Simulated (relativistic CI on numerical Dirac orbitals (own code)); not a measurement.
Calculated at this level of theory: Dirac-Coulomb-Breit CI, separate exchange-only KLI orbitals for each configuration, model QED, unscaled Slater integrals (own radial code, finite nucleus).

The strongest absorption lines from the ground level of an ion, among the configurations computed and to levels below about 262 eV (vacuum wavelength in Å, gf): 65.173 (1.1), 65.205 (1.6), 83.854 (8.1), 86.133 (2.5), 91.381 (7), 103.56 (6.7), 112.70 (1.7), 118.11 (2.6).

Task: Which ion is it?
A. Rn XVIII
B. Ra XXII
C. Ra XX
D. Th XXII

Result: C. Ra XX has 69 electrons and the ground level 5s2 5p6 5d 2D_3/2; the strongest line goes to 5s2 5p5 5d2 2D°_3/2. The pattern of lines fixes the number of electrons, and along that sequence the line energies rise steadily with the charge (about as its square where n changes within one kind of shell, about linearly where n is kept but much faster in heavy ions where fine structure, which grows about as Z⁴, sets the gap, and irregularly where shells cross), which fixes Z. Configurations outside the model, such as inner-shell arrays, can give stronger lines. At this charge energies of transitions that change n are usually good to better than 1 %, and those within a shell (Δn = 0) to a few per cent.

LS names give the leading component of a level, which can be under half, so a name can repeat, a term be missing and a line seem to break the LS rules.

Run time: the calculation behind this needed 2.9 s (wall time) on one thread of Intel Xeon Platinum 8375C (Ice Lake). The host was shared with other jobs, which can slow a run.
